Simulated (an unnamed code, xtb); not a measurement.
# Relative energy of two isomers of C5H4OS

We compare a, `O=C1C=CC(=S)C1`, a singlet, with b, `O=c1ccccs1`, a singlet. Both are isolated molecules in the gas phase, relaxed with B3LYP-D3(BJ)/def2-SVP.

Quicker runs give these differences E(b) − E(a): GFN2-xTB −34.4 kJ/mol; HF/STO-3G −36.5 kJ/mol (at GFN2-xTB geometries); r2SCAN-D4/def2-SVP −46.8 kJ/mol (at GFN2-xTB geometries).

**Question.** Estimate E(b) − E(a) at the level CCSD(T)/def2-SVP + ΔMP2/def2-TZVPP.

**Answer.** Calculated at CCSD(T)/def2-SVP + ΔMP2/def2-TZVPP: E(b) − E(a) = −32.5 kJ/mol, so structure b lies lower.

How the difference moves with the method:

| level | geometry | E(b) − E(a) (kJ/mol) | departure from the last row (kJ/mol) | job, with rough time for the two |
| --- | --- | --- | --- | --- |
| GFN2-xTB | GFN2-xTB | −34.4 | −1.9 | optimisation |
| HF/STO-3G | GFN2-xTB | −36.5 | −4.0 | single point, 0.79 s |
| r2SCAN-D4/def2-SVP | GFN2-xTB | −46.8 | −14.3 | single point, 4.3 s |
| B3LYP-D3(BJ)/def2-SVP | B3LYP-D3(BJ)/def2-SVP | −43.5 | −11.0 | optimisation, 38 s |
| HF/def2-SVP | B3LYP-D3(BJ)/def2-SVP | −4.0 | +28.4 | part of the CCSD(T) run |
| MP2/def2-SVP | B3LYP-D3(BJ)/def2-SVP | −26.4 | +6.1 | part of the CCSD(T) run |
| CCSD(T)/def2-SVP | B3LYP-D3(BJ)/def2-SVP | −18.3 | +14.2 | single point |
| CCSD(T)/def2-SVP + ΔMP2/def2-TZVPP | B3LYP-D3(BJ)/def2-SVP | −32.5 |  | single point, 70 s |

As drawn, b has 1 C=C, 2 C–S in place of 2 C–C, 1 C=S. Structure a has a 5-membered ring, b a 6-membered ring.

None of the levels shown reverses the order. The largest departure from CCSD(T)/def2-SVP + ΔMP2/def2-TZVPP is that of HF/def2-SVP, 28.4 kJ/mol. The last row adds to CCSD(T) the change of the MP2 difference between the two basis sets, here −14.2 kJ/mol, a large step that makes the value less sure.

With thermal terms from frequencies at re-optimised GFN2-xTB minima (ideal gas, soft modes damped towards free rotors, one conformer each, 298.15 K, 1 atm): the zero-point term adds +0.6 kJ/mol; ΔH is −32.3 and ΔG −30.4 kJ/mol.

The correlated steps freeze 11 core orbitals. Run with the unnamed code, xtb 6.7.1; the last row on 2 threads of Intel(R) Xeon(R) Processor @ 2.70GHz on a shared host.
